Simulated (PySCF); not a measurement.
HF$_{2}$O (SMILES F[OH+]F), charge +1, singlet, geometry from GFN2-xTB, atoms displaced at random by about 0.08 Å a coordinate; PBE0/def2-SVP, gradient run with PySCF.

Input for PySCF:
```python
from pyscf import gto, scf, dft

mol = gto.Mole()
mol.atom = '''
    F    -0.103142    1.049189   -0.274174
    O     0.225713   -0.068015    0.392136
    F    -0.063315   -1.188969   -0.236230
    H    -0.537786    0.042571    1.145092
'''
mol.basis = 'def2-svp'
mol.charge = 1
mol.spin = 0
mol.verbose = 4
mol.build()

mf = dft.RKS(mol)
mf.xc = 'pbe0'
mf.kernel()
g = mf.nuc_grad_method()
g.grid_response = True
grad = g.kernel()
```

### Question
Predict the main parts of the log of this PySCF run.

### Answer

```
PySCF version 2.14.0

[INPUT] verbose = 4
[INPUT] num. atoms = 4
[INPUT] num. electrons = 26
[INPUT] charge = 1
[INPUT] spin (= nelec alpha-beta = 2S) = 0
[INPUT] symmetry False subgroup None
[INPUT] Mole.unit = angstrom
[INPUT] Symbol           X                Y                Z      unit          X                Y                Z       unit  Magmom
[INPUT]  1 F     -0.103142000000   1.049189000000  -0.274174000000 AA   -0.194910131940   1.982679862906  -0.518113770477 Bohr   0.0
[INPUT]  2 O      0.225713000000  -0.068015000000   0.392136000000 AA    0.426535752754  -0.128529722362   0.741029643582 Bohr   0.0
[INPUT]  3 F     -0.063315000000  -1.188969000000  -0.236230000000 AA   -0.119648009577  -2.246825780598  -0.446410002406 Bohr   0.0
[INPUT]  4 H     -0.537786000000   0.042571000000   1.145092000000 AA   -1.016268253625   0.080447530849   2.163910267430 Bohr   0.0

nuclear repulsion = 85.5438567522736
number of shells = 21
number of NR pGTOs = 79
number of NR cGTOs = 47
basis = def2-svp
ecp = {}

******** <class 'pyscf.dft.rks.RKS'> ********
method = RKS
initial guess = minao
damping factor = 0
level_shift factor = 0
DIIS = <class 'pyscf.scf.diis.CDIIS'>
diis_start_cycle = 1
diis_space = 8
diis_damp = 0
SCF conv_tol = 1e-09
SCF conv_tol_grad = None
SCF max_cycles = 50
direct_scf = True
direct_scf_tol = 1e-13
XC library pyscf.dft.libxc version 7.1.2
    S. Lehtola, C. Steigemann, M. J. T. Oliveira, and M. A. L. Marques,  SoftwareX 7, 1–5 (2018)
XC functionals = pbe0
    C. Adamo and V. Barone,  J. Chem. Phys. 110, 6158 (1999)
    M. Ernzerhof and G. E. Scuseria,  J. Chem. Phys. 110, 5029 (1999)
radial grids:
    Treutler-Ahlrichs [JCP 102, 346 (1995); DOI:10.1063/1.469408] (M4) radial grids

becke partition: Becke, JCP 88, 2547 (1988); DOI:10.1063/1.454033
pruning grids: <function nwchem_prune>
grids dens level: 3
symmetrized grids: False
atomic radii adjust function: <function treutler_atomic_radii_adjust>
small_rho_cutoff = 0
Set gradient conv threshold to 3.16228e-05
Initial guess from minao.
tot grids = 52416
init E= -275.224925991141
  HOMO = -0.367426166188027  LUMO = -0.0944760858122606  gap/eV = 7.42735
cycle= 1 E= -274.193371869034  delta_E= 1.03  |g|= 0.898  |ddm|= 2.08
  HOMO = -0.752578907243176  LUMO = -0.503565785063613  gap/eV = 6.77599
cycle= 2 E= -273.878520324009  delta_E= 0.315  |g|= 1.66  |ddm|=  1.4
  HOMO = -0.748436303305979  LUMO = -0.435235168758577  gap/eV = 8.52264
cycle= 3 E= -274.338349443186  delta_E= -0.46  |g|= 0.122  |ddm|= 0.913
  HOMO = -0.728641633024506  LUMO = -0.405210789745999  gap/eV = 8.80100
cycle= 4 E= -274.340311320092  delta_E= -0.00196  |g|= 0.0438  |ddm|= 0.0848
  HOMO = -0.734467500690994  LUMO = -0.411324864088991  gap/eV = 8.79316
cycle= 5 E= -274.340555822771  delta_E= -0.000245  |g|= 0.019  |ddm|= 0.0348
  HOMO = -0.734165597800338  LUMO = -0.410525226764987  gap/eV = 8.80670
cycle= 6 E= -274.340613621304  delta_E= -5.78e-05  |g|= 0.00535  |ddm|= 0.015
  HOMO = -0.733668739626434  LUMO = -0.410022832517874  gap/eV = 8.80685
cycle= 7 E= -274.340618809798  delta_E= -5.19e-06  |g|= 0.000407  |ddm|= 0.00392
  HOMO = -0.733738017083379  LUMO = -0.410094568949241  gap/eV = 8.80679
cycle= 8 E= -274.340618869498  delta_E= -5.97e-08  |g|= 8.92e-05  |ddm|= 0.000687
  HOMO = -0.733740021993257  LUMO = -0.410093670530953  gap/eV = 8.80687
cycle= 9 E= -274.340618872322  delta_E= -2.82e-09  |g|= 1.4e-05  |ddm|= 0.00017
  HOMO = -0.73374002959923  LUMO = -0.410093391446046  gap/eV = 8.80687
cycle= 10 E= -274.340618872375  delta_E= -5.33e-11  |g|= 3.25e-06  |ddm|= 1.87e-05
  HOMO = -0.73374003995228  LUMO = -0.410093579729498  gap/eV = 8.80687
Extra cycle  E= -274.340618872377  delta_E= -1.42e-12  |g|= 8.77e-07  |ddm|= 5.12e-06
converged SCF energy = -274.340618872377

******** <class 'pyscf.grad.rks.Gradients'> for <class 'pyscf.dft.rks.RKS'> ********
unit = Eh/Bohr
grid_response = True
--------------- RKS gradients ---------------
         x                y                z
0 F     0.0029283357    -0.0184949378     0.0364015302
1 O     0.0185136382    -0.0195218148    -0.0819217075
2 F     0.0109202112     0.0219293315     0.0284471592
3 H    -0.0323621851     0.0160874212     0.0170730181
----------------------------------------------
```
